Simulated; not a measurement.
Dispersion coefficients C6 (hartree bohr^6) between ground-configuration atoms and ions, from the Casimir-Polder integral (3/pi) of alpha_A(iw) alpha_B(iw). All-electron calculation, scalar-relativistic Kohn-Sham, LDA (Slater exchange, Perdew-Wang correlation), spin-polarised, spherical densities, finite nucleus; Fermi nuclear charge, rms radius of each element as measured or else 0.836 A^(1/3) + 0.57 fm. Program: a radial shooting solver on a logarithmic mesh with Libxc functionals. Response by self-consistent Sternheimer equations with the Hartree and adiabatic LDA kernel, the relativistic mass of each level held fixed and spin-orbit coupling left out.

C6       Ar     K+   Ca2+   Sc3+   Ti4+    V5+    Cr6+    Mn7+    Fe8+
Ar    70.68
K+    41.06  24.69
Ca2+  26.66  16.41  11.09
Sc3+  18.51  11.58  7.932  5.731
Ti4+  13.45  8.531  5.901  4.299  3.247
V5+   10.12  6.485  4.523  3.318  2.520  1.966
Cr6+  7.827  5.055  3.549  2.619  1.999  1.566   1.252
Mn7+  6.185  4.022  2.840  2.105  1.614  1.269   1.018  0.8296
Fe8+  4.976  3.254  2.309  1.719  1.323  1.043  0.8391  0.6858  0.5682

Static polarisabilities (bohr^3): Ar ([Ar]) 12.03, K+ ([Ar]) 5.743, Ca2+ ([Ar]) 3.344, Sc3+ ([Ar]) 2.163, Ti4+ ([Ar]) 1.495, V5+ ([Ar]) 1.083, Cr6+ ([Ar]) 0.8126, Mn7+ ([Ar]) 0.6266, Fe8+ ([Ar]) 0.4941. The combination rule 2 Ca Cb / ((alpha_b/alpha_a) Ca + (alpha_a/alpha_b) Cb) gives 2.102 for Sc3+-Mn7+, against 2.105 from the integral.

Cost: 9 timed runs behind this took 1.1 to 1.4 s of wall time each (median 1.2 s), on one thread (processor not recorded).
